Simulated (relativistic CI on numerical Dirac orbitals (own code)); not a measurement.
# Calculated levels, Ra IX

Method of calculation: Dirac-Coulomb-Breit CI, KLI orbitals optimised for each configuration, model QED, unscaled Slater integrals (own radial code, finite nucleus).

Configurations in the expansion (outside the closed core [Xe] 4f14): 5d¹⁰6s², 5d¹⁰6s6p, 5d¹⁰6s6d, 5d¹⁰6s5f, 5d¹⁰6s6f, 5d⁹6s²5f, 5d¹⁰6p6d, 5d¹⁰6s6g, 5d¹⁰6s7s, 5d⁹6s²6p, 5d¹⁰6s7p, 5d¹⁰5f6d, 5d⁹6s²5g, 5d¹⁰5g6p, 5d¹⁰6s7d, 5d¹⁰6s5g, 5d¹⁰6s8s, 5d¹⁰6s8p, 5d¹⁰6p6g, 5d¹⁰5f5g, 5d¹⁰6p², 5d⁹5f6p², 5d¹⁰5f², 5d⁹5f³, 5d¹⁰6d², 5d⁹5f6d², 5d¹⁰5f6p, 5d⁹5f²6p, 5d¹⁰6f², 5d⁹5f6f², 5d¹⁰5g², 5d⁹5f5g². Double excitations out of closed p, d and f shells are left out; levels of such configurations are missing from the list, as are those of other unlisted configurations, and high levels can miss mixing partners. These lack a partner that the ground configuration has and come out too high: 5d⁹6s²6p, 5d⁹6s²5g.

| No. | Configuration | Term | J | E (cm⁻¹) | % | Next component (%) | jj configuration (%) |
| --- | --- | --- | --- | --- | --- | --- | --- |
| 1 | 5d¹⁰6s² | ¹S | 0 | 0 | 99 | 1 5d¹⁰6p² ¹S | closed (99) |
| 2 | 5d¹⁰6s6p | ³P° | 0 | 108582 | 99 |  | 6s 6p1/2 (99) |
| 3 | 5d¹⁰6s6p | ³P° | 1 | 117707 | 83 | 16 ¹P° | 6s 6p1/2 (95) |
| 4 | 5d¹⁰6s6p | ³P° | 2 | 177817 | 99 | 1 5d⁹5f6p² ³P° | 6s 6p3/2 (99) |
| 5 | 5d¹⁰6s6p | ¹P° | 1 | 202059 | 80 | 17 ³P° | 6s 6p3/2 (94) |
| 6 | 5d¹⁰6p² | ³P | 0 | 279786 | 77 | 22 ¹S | 6p1/2^2 (97) |
| 7 | 5d¹⁰6s5f | ³F° | 2 | 297750 | 99 | 1 5d⁹5f²6p ³F° | 6s 5f5/2 (99) |
| 8 | 5d¹⁰6s5f | ³F° | 3 | 298790 | 98 | 1 ¹F° | 6s 5f5/2 (67) |
| 9 | 5d¹⁰6s5f | ³F° | 4 | 300619 | 99 | 1 5d⁹5f²6p ³F° | 6s 5f7/2 (99) |
| 10 | 5d¹⁰6s5f | ¹F° | 3 | 311198 | 97 | 1 ³F° | 6s 5f7/2 (67) |
| 11 | 5d¹⁰6p² | ¹D | 2 | 334953 | 60 | 29 ³P | 6p1/2 6p3/2 (89) |
| 12 | 5d¹⁰6p² | ³P | 1 | 335327 | 100 |  | 6p1/2 6p3/2 (100) |
| 13 | 5d¹⁰6s6d | ³D | 2 | 387403 | 49 | 25 ¹D | 6s 6d3/2 (73) |
| 14 | 5d¹⁰6s6d | ³D | 1 | 387852 | 99 | 1 5d¹⁰5f6p ³D | 6s 6d3/2 (99) |
| 15 | 5d¹⁰6s6d | ³D | 2 | 394986 | 48 | 31 5d¹⁰6p² ³P | 6s 6d5/2 (54) |
| 16 | 5d¹⁰6s6d | ³D | 3 | 397490 | 98 | 2 5d¹⁰5f6p ³D | 6s 6d5/2 (98) |
| 17 | 5d¹⁰6s6d | ¹D | 2 | 422132 | 40 | 27 5d¹⁰6p² ¹D | 6p3/2^2 (38) |
| 18 | 5d¹⁰6p² | ¹S | 0 | 426665 | 74 | 22 ³P | 6p3/2^2 (95) |
| 19 | 5d¹⁰5f6p | ³G | 3 | 440675 | 71 | 21 ¹F | 5f5/2 6p1/2 (99) |
| 20 | 5d¹⁰5f6p | ³G | 4 | 449967 | 47 | 30 ³F | 5f7/2 6p1/2 (98) |
| 21 | 5d¹⁰5f6p | ³D | 3 | 450149 | 42 | 35 ³F | 5f7/2 6p1/2 (97) |
| 22 | 5d¹⁰5f6p | ³F | 2 | 455494 | 59 | 18 ³D | 5f5/2 6p1/2 (81) |
| 23 | 5d¹⁰6s7s | ³S | 1 | 459776 | 100 |  | 6s 7s (100) |
| 24 | 5d¹⁰6s7s | ¹S | 0 | 470797 | 99 | 1 5d¹⁰6p² ¹S | 6s 7s (99) |
| 25 | 5d⁹6s²6p | ³P° | 2 | 475629 | 59 | 28 ³D° | 5d5/2^5 6p1/2 (98) |
| 26 | 5d⁹6s²6p | ³F° | 3 | 479044 | 48 | 33 ¹F° | 5d5/2^5 6p1/2 (99) |
| 27 | 5d¹⁰5f6p | ¹F | 3 | 506064 | 41 | 32 ³F | 5f5/2 6p3/2 (91) |
| 28 | 5d¹⁰5f6p | ³F | 4 | 509283 | 57 | 41 ³G | 5f7/2 6p3/2 (56) |
| 29 | 5d¹⁰5f6p | ³G | 5 | 511664 | 99 | 1 5d¹⁰6s5g ³G | 5f7/2 6p3/2 (99) |
| 30 | 5d¹⁰6p6d | ³F° | 2 | 512317 | 65 | 16 ¹D° | 6p1/2 6d3/2 (84) |
| 31 | 5d¹⁰5f6p | ³D | 3 | 515452 | 56 | 26 ³F | 5f7/2 6p3/2 (90) |
| 32 | 5d¹⁰5f6p | ³D | 2 | 515821 | 61 | 32 ³F | 5f5/2 6p3/2 (94) |
| 33 | 5d¹⁰6s7p | ³P° | 0 | 517668 | 99 | 1 5d¹⁰6p6d ³P° | 6s 7p1/2 (99) |
| 34 | 5d¹⁰6s7p | ³P° | 1 | 518064 | 69 | 23 ¹P° | 6s 7p1/2 (91) |
| 35 | 5d¹⁰5f6p | ¹G | 4 | 520136 | 73 | 13 ³F | 5f5/2 6p3/2 (53) |
| 36 | 5d¹⁰5f6p | ³D | 1 | 520219 | 99 | 1 5d¹⁰6s6d ³D | 5f5/2 6p3/2 (99) |
| 37 | 5d⁹6s²6p | ³F° | 2 | 523321 | 70 | 10 5d¹⁰6p6d ³F° | 5d3/2^3 5d5/2^6 6p1/2 (84) |
| 38 | 5d⁹6s²6p | ³D° | 1 | 525967 | 32 | 23 ³P° | 5d3/2^3 5d5/2^6 6p1/2 (64) |
| 39 | 5d¹⁰6p6d | ³P° | 2 | 532620 | 40 | 31 ³D° | 6p1/2 6d5/2 (91) |
| 40 | 5d¹⁰6p6d | ³F° | 3 | 532674 | 61 | 19 ³D° | 6p1/2 6d5/2 (92) |
| 41 | 5d¹⁰5f6p | ¹D | 2 | 532812 | 69 | 19 ³D | 5f7/2 6p3/2 (90) |
| 42 | 5d¹⁰6p6d | ³D° | 1 | 534170 | 38 | 14 5d⁹6s²6p ³D° | 6p1/2 6d3/2 (59) |
| 43 | 5d¹⁰6s7p | ³P° | 2 | 544883 | 91 | 3 5d¹⁰6p6d ³D° | 6s 7p3/2 (91) |
| 44 | 5d⁹6s²6p | ³F° | 4 | 546593 | 99 | 1 5d¹⁰6p6d ³F° | 5d5/2^5 6p3/2 (99) |
| 45 | 5d¹⁰6s7p | ¹P° | 1 | 546649 | 64 | 25 ³P° | 6s 7p3/2 (89) |

Energies count from the lowest computed level; ° marks odd parity. Filled j subshells are mostly left out of the jj labels.

The mean weight of the leading LS term, summed over parents, in these 45 levels is 73 %, and that of the leading jj configuration (from the same eigenvectors) 88 %, so jj coupling describes them better and the LS labels are nominal.

At this charge configurations can still be misplaced by up to about 7 % of their energy. Levels and lines within the n = 5 or 6 shells can be off by up to 10 % or somewhat more, and those that change n by about 2 %, since core polarisation is missing. Levels that differ in their count of f electrons can be misplaced by several ten thousand cm⁻¹, since the correlation energy of f electrons is missing or only estimated; rates across such gaps can be off by orders of magnitude.

LS names give the leading component of a level, which can be under half, so a name can repeat, a term be missing and a line seem to break the LS rules.

Time and hardware: the run behind this took 15 s of wall time on one thread of Arm Neoverse N1. The host was shared with other jobs, which can slow a run.
